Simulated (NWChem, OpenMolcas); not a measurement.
## How basis sets differ on CH4F2NSi (SMILES [CH2][Si](N)(F)F)

CH4F2NSi: 9 atoms, total charge 0, spin state doublet. SMILES: `[CH2][Si](N)(F)F`. The coordinates come from a PBE0-D4/def2-TZVP relaxation. This is one conformer, not always the lowest.

```tsv
atom	x (Å)	y (Å)	z (Å)
C	-0.7631	1.1609	-0.6673
Si	0.5131	-0.0626	-0.2223
N	0.0409	-1.0271	1.0797
F	0.8675	-0.8654	-1.5526
F	1.8911	0.6050	0.2090
H	-1.3410	1.6942	0.0797
H	-0.9756	1.4301	-1.6964
H	-0.8636	-1.4657	1.1129
H	0.7195	-1.5157	1.6402
```

Each level gives the dipole moment (D). The values are calculated.

```json
{"level": "ROHF/ANO-R0 (sfX2C)", "kind": "Hartree–Fock", "program": "OpenMolcas", "value (D)": "1.51"}
{"level": "UHF/STO-3G", "kind": "Hartree–Fock", "program": "NWChem", "value (D)": "1.53", "CPU time": "3.5 s"}
{"level": "UHF/3-21G", "kind": "Hartree–Fock", "program": "OpenMolcas", "value (D)": "3.06"}
{"level": "UHF/def2-SVP", "kind": "Hartree–Fock", "program": "OpenMolcas", "value (D)": "2.82"}
```

The values span 1.51 to 3.06 D. Magnitudes only. Sets without polarisation functions give poor dipoles. Times are those of the runs behind each value, whatever else they computed, on shared processors of several kinds: orders of magnitude only.

Hardware for the timed runs behind this: one thread of various AMD EPYC and Intel Xeon processors. The hosts were shared with other jobs.
